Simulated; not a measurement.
Computed with an electronic-structure code on PBE0-D4/def2-TZVP structures; ΔE is electronic, products minus reactants. CCSD(T)/CBS is the MP2 limit (def2-TZVPP, def2-QZVPP) plus CCSD(T) − MP2 in def2-TZVPP, frozen cores. This one scheme is used for every species. Functionals use def2-TZVPP. Each species was taken in one conformer, which may not be the lowest.

Reaction (ligand exchange at the Si–C bond): `O[SiH2]C[SiH2]Cl` + `C[SiH2]O` → `C[SiH2]O[SiH2]O` + `C[SiH2]Cl`

```csv
level,ΔE (kJ/mol)
r2SCAN-D4,-123.5
ωB97X-V,-123.6
PBE,-112.0
r2SCAN,-123.5
SCS-MP2/def2-TZVPP,-128.6
MP2/def2-QZVPP,-124.9
SCS-MP2/def2-QZVPP,-129.1
CCSD/CBS(def2),-126.9
```

Q: What does CCSD(T)/CBS give? (Estimate.)

A: Computed: -123.9 kJ/mol. The listed levels differ from it by 0.4, 0.3, 11.9, 0.4, -4.7, -1.0, -5.2, -3.0 kJ/mol.

Largest T1 diagnostic among the species: 0.011.

From PBE to PBE0 (25 % exact exchange), in def2-TZVPP and without D4, ΔE moves by −4.6 kJ/mol. In def2-TZVPP, CCSD(T) changes the Hartree–Fock value by +21.0 kJ/mol (the triples alone add +3.0 kJ/mol) and MP2 changes it by +20.9 kJ/mol.

CCSD(T)/CBS has its own doubt, a few kJ/mol and more with outer-core shells, so smaller differences from it don't rank the levels.

Wall times of runs on species here (8 to 13 atoms): PBE0-D4/def2-TZVPP single point (4 runs), 1.6 to 5.5 s each on 2 to 4 threads; PBE0-D4/def2-TZVP vibrational analysis (2 runs), 74 s to 2.1 min each on 2 threads. They ran on AMD EPYC 9R45 or Arm Neoverse V2 (where recorded). Some hosts were shared, and the program was a development build.
